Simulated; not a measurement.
Correlation energies from several functionals, in hartree. Species: At55+ [Ar] 3d10 4s2; Cs+ [Xe]; Mo [Kr] 4d5 5s1; Fr34+ [Kr] 4d10 4f7; Th4+ [Rn]. All-electron calculation, non-relativistic Kohn-Sham, exchange-only LDA, spin-polarised, spherical densities, point nucleus. Program: a radial shooting solver on a logarithmic mesh with Libxc functionals. Every spin shell is full or empty, so the densities are truly spherical. Functionals are evaluated on that one density, not self-consistently.

\begin{tabular}{lrrrrr}
functional & At55+ & Cs+ & Mo & Fr34+ & Th4+ \\ \hline
PW92 & -3.9318 & -5.2382 & -3.8107 & -6.4014 & -9.2435 \\
PZ & -3.9468 & -5.2389 & -3.8036 & -6.4041 & -9.2551 \\
Wigner & -1.6717 & -2.8919 & -2.0703 & -2.8578 & -4.6798 \\
LYP & -1.7130 & -2.7709 & -1.9968 & -3.0144 & -4.7582 \\
AM05 & -3.6523 & -4.8866 & -3.5382 & -6.0306 & -8.7280 \\
SCAN & -1.7674 & -2.9371 & -2.0843 & -3.4160 & -5.4777 \\
r2SCAN & -1.7746 & -2.9562 & -2.1020 & -3.4232 & -5.4991 \\
B95 & -2.5878 & -3.6052 & -2.5000 & -4.5930 & -6.8350 \\
Tao-Mo & -1.6813 & -2.8480 & -1.9932 & -3.3550 & -5.3363 \\
\end{tabular}

Time and hardware: 5 timed runs behind this took 0.19 to 0.41 s of wall time each (median 0.28 s), on one thread of Arm Neoverse N1. The hosts were shared with other jobs, which can slow a run.
